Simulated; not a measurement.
Values are calculated unless marked as measured or tabulated.
Correlation energies from several functionals, in hartree. Species: Th4+ [Rn]; P [Ne] 3s2 3p3; Tc [Kr] 4d5 5s2; Xe3+ [Kr] 4d10 5s2 5p3. Level of theory: non-relativistic Kohn-Sham, exchange-only PBE, spin-polarised, spherical densities, point nucleus (a radial shooting solver on a logarithmic mesh with Libxc functionals). Every spin shell is full or empty, so the densities are truly spherical. Functionals are evaluated on that one density, not self-consistently.

functional,Th4+,P,Tc,Xe3+
PW92,-9.2438,-1.1114,-3.9336,-5.0056
VWN5,-9.2802,-1.1172,-3.9516,-5.0278
PZ,-9.2553,-1.1067,-3.9260,-5.0024
Wigner,-4.6797,-0.68780,-2.1778,-2.6776
Chachiyo,-9.1487,-1.0890,-3.8745,-4.9408
PBE,-5.4526,-0.52306,-2.1425,-2.7851
PBEsol,-6.0957,-0.61438,-2.4407,-3.1514
LYP,-4.7580,-0.56668,-2.0760,-2.6250
P86,-6.1291,-0.59417,-2.4413,-3.1606
OP (B88),-4.6802,-0.54225,-2.0002,-2.5465
TPSS,-5.4503,-0.52826,-2.1444,-2.7857
SCAN,-5.4763,-0.52279,-2.1576,-2.7820
r2SCAN,-5.4977,-0.52749,-2.1747,-2.7997
Tao-Mo,-5.3371,-0.47674,-2.0600,-2.6936

Time and hardware: 4 timed runs behind this needed 0.18 to 0.42 s of wall time each, on one thread (processor not recorded).
